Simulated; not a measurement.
Valence configurations of Th IV (all share [Rn]). Calculated with a radial shooting solver on a logarithmic mesh with Libxc functionals: scalar-relativistic Kohn-Sham, PBE, spin-polarised, spherical densities, finite nucleus; open shells are filled with parallel spins first (spin-orbit coupling, left out, can overturn this in heavy ions); Fermi nuclear charge, rms radius 5.7848 fm. Energies are relative to 5f1; eigenvalues in eV for spin up.

| valence | E (eV) | moment (Bohr magnetons) | e(5f) | e(6d) | e(7p) | e(7s) |
|---|---|---|---|---|---|---|
| 5f1 | 0.000 | 1 | -22.956 | - | - | - |
| 5f0.5 7p0.5 | 4.079 | 1 | -25.844 | - | -16.830 | - |
| 7p1 | 9.068 | 1 | - | - | -17.989 | - |
| 6d0.5 7p0.5 | 5.543 | 1 | - | -24.160 | -17.155 | - |
| 7s1 | 3.255 | 1 | - | - | - | -23.132 |
| 5f0.5 6d0.5 | 0.860 | 1 | -24.466 | -22.432 | - | - |
| 6d1 | 2.094 | 1 | - | -23.217 | - | - |
| 5f0.5 7s0.5 | 1.285 | 1 | -25.284 | - | - | -22.090 |

NIST lists [Rn] 5f1 as the ground configuration; this level of theory agrees among the configurations tried. The energies are those of spherical high-spin densities, not of single terms.

Run times: 8 timed runs behind this took 0.24 to 0.25 s of wall time each (median 0.24 s), on one thread (processor not recorded).
